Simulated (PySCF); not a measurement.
**Which setting was changed?**

All runs: PySCF with density fitting, gas phase, non-relativistic, closed shells, each molecule at its own PBE0-D3(BJ)/def2-SVP geometry. Shieldings use GIAOs. All basis functions are spherical. Starting from PBE0/def2-TZVP, one thing was changed at a time: the basis to 6-31G*, the basis to 6-311+G(2d,p), the basis to STO-3G.

Changes against PBE0/def2-TZVP in 5 molecules:

```json
{"molecule": "N#C[Si@@H](O)OC=O", "changed to": "6-31G*", "HOMO energy (eV)": "+0.22", "mean 13C shielding (ppm)": "+21.3", "mean 1H shielding (ppm)": "+0.55"}
{"molecule": "N#C[Si@@H](O)OC=O", "changed to": "6-311+G(2d,p)", "HOMO energy (eV)": "-0.07", "mean 13C shielding (ppm)": "+0.7", "mean 1H shielding (ppm)": "-0.01"}
{"molecule": "N#C[Si@@H](O)OC=O", "changed to": "STO-3G", "HOMO energy (eV)": "+4.07", "mean 13C shielding (ppm)": "+88.1", "mean 1H shielding (ppm)": "+3.17"}
{"molecule": "CBCCC", "changed to": "6-31G*", "HOMO energy (eV)": "+0.18", "mean 13C shielding (ppm)": "+9.2", "mean 1H shielding (ppm)": "+0.39"}
{"molecule": "CBCCC", "changed to": "6-311+G(2d,p)", "HOMO energy (eV)": "-0.02", "mean 13C shielding (ppm)": "+0.3", "mean 1H shielding (ppm)": "+0.04"}
{"molecule": "CBCCC", "changed to": "STO-3G", "HOMO energy (eV)": "+1.35", "mean 13C shielding (ppm)": "+48.7", "mean 1H shielding (ppm)": "+1.29"}
{"molecule": "C[NH2+][BH2-]P", "changed to": "6-31G*", "HOMO energy (eV)": "+0.20", "mean 13C shielding (ppm)": "+9.4", "mean 1H shielding (ppm)": "+0.52"}
{"molecule": "C[NH2+][BH2-]P", "changed to": "6-311+G(2d,p)", "HOMO energy (eV)": "-0.04", "mean 13C shielding (ppm)": "+0.7", "mean 1H shielding (ppm)": "+0.03"}
{"molecule": "C[NH2+][BH2-]P", "changed to": "STO-3G", "HOMO energy (eV)": "+3.58", "mean 13C shielding (ppm)": "+43.2", "mean 1H shielding (ppm)": "+2.06"}
{"molecule": "F/C=C(\\F)C(F)=C(F)F", "changed to": "6-31G*", "HOMO energy (eV)": "+0.44", "mean 13C shielding (ppm)": "+18.1", "mean 1H shielding (ppm)": "+0.86"}
{"molecule": "F/C=C(\\F)C(F)=C(F)F", "changed to": "6-311+G(2d,p)", "HOMO energy (eV)": "-0.10", "mean 13C shielding (ppm)": "+0.8", "mean 1H shielding (ppm)": "+0.03"}
{"molecule": "F/C=C(\\F)C(F)=C(F)F", "changed to": "STO-3G", "HOMO energy (eV)": "+3.92", "mean 13C shielding (ppm)": "+80.9", "mean 1H shielding (ppm)": "+2.43"}
{"molecule": "CO[SiH2]Cl", "changed to": "6-31G*", "HOMO energy (eV)": "+0.10", "mean 13C shielding (ppm)": "+9.5", "mean 1H shielding (ppm)": "+0.55"}
{"molecule": "CO[SiH2]Cl", "changed to": "6-311+G(2d,p)", "HOMO energy (eV)": "-0.03", "mean 13C shielding (ppm)": "+0.5", "mean 1H shielding (ppm)": "+0.01"}
{"molecule": "CO[SiH2]Cl", "changed to": "STO-3G", "HOMO energy (eV)": "+3.65", "mean 13C shielding (ppm)": "+51.1", "mean 1H shielding (ppm)": "+3.18"}
```

For `FC1=C(F)C(F)(F)[C@@H]1F` the PBE0/def2-TZVP run gave HOMO energy -8.61 eV, mean 13C shielding 63.3 ppm, mean 1H shielding 26.32 ppm. The changed runs lost their labels:

| run | HOMO energy (eV) | mean 13C shielding (ppm) | mean 1H shielding (ppm) |
| --- | --- | --- | --- |
| A | -8.72 | 64.9 | 26.30 |
| B | -4.45 | 140.5 | 29.66 |
| C | -8.18 | 79.3 | 26.86 |

Problem. Which run belongs to which change?

Solution. A: 6-311+G(2d,p); B: STO-3G; C: 6-31G*.

| run | change of HOMO energy (eV), here / mean of the others | change of mean 13C shielding (ppm), here / mean of the others | change of mean 1H shielding (ppm), here / mean of the others | next best match |
| --- | --- | --- | --- | --- |
| A | -0.11 / -0.05 | +1.6 / +0.6 | -0.02 / +0.02 | 6-31G* |
| B | +4.16 / +3.31 | +77.2 / +62.4 | +3.34 / +2.43 | 6-31G* |
| C | +0.43 / +0.23 | +16.0 / +13.5 | +0.54 / +0.57 | 6-311+G(2d,p) |

Each run is given to the change whose mean effect on the other molecules lies nearest, every quantity measured in units of its scatter between molecules.

Problem. Would one quantity have been enough? Give each run to the change with the nearest mean effect on that quantity alone.

Solution. HOMO energy: 3 of 3 runs rightly; mean 13C shielding: 3 of 3 runs rightly; mean 1H shielding: 3 of 3 runs rightly.

Only sets that this rule tells apart clearly are shown.

Wall times with 9 to 16 atoms in the input: PBE0/STO-3G NMR shielding (6 runs), 2.1 to 4.3 s each; PBE0/6-31G* NMR shielding (6 runs), 5.4 to 16 s each; PBE0/6-311+G(2d,p) NMR shielding (6 runs), 11 to 41 s each; PBE0/def2-TZVP NMR shielding (6 runs), 15 to 50 s each. They ran on one thread of Arm Neoverse V1 or Arm Neoverse V2 (where recorded). Each time covers all that its run computed. Some hosts were shared, so the times are rough.
